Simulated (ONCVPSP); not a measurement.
## H: ONCV pseudisation with PBE, scalar-relativistic reference atom.

hydrogen, optimised norm-conserving Vanderbilt (ONCV), made with ONCVPSP 4.0.1 (PBE, scalar-relativistic). Core none, reference 1s1. Waves: 1s: rc 0.75 bohr, ncon 4, nbas 8, qcut 7.6 1/bohr, 2 projectors, debl 0.4 Ha; p scattering state at 0.43 Ha: rc 0.80 bohr, ncon 5, nbas 8, qcut 9.7 1/bohr, 3 projectors, debl 2.8 Ha. Local part: polynomial inside 0.50 bohr (lpopt 5, dvloc0 6 Ha). Core correction: none.

All-electron outer shells of the reference configuration (PBE, scalar-relativistic, ld1.x):

```json
{"shell": "1s", "level (eV)": "-6.49", "outermost node (bohr)": "–", "outermost maximum (bohr)": "1.03"}
```

What the tests gave:

| Item | Value |
| --- | --- |
| Cutoffs needed | 23 Ha and 74 Ha (the cutoffs (Ha) at which the residual kinetic energy of the hardest occupied pseudo-wave falls to 1 and 0.1 mHa per electron) |
| Ghost test | no bound ghost flagged; GHOST(+) flags only above 600 eV |

Generation and tests took about 3.2 s on one core of a shared server CPU.
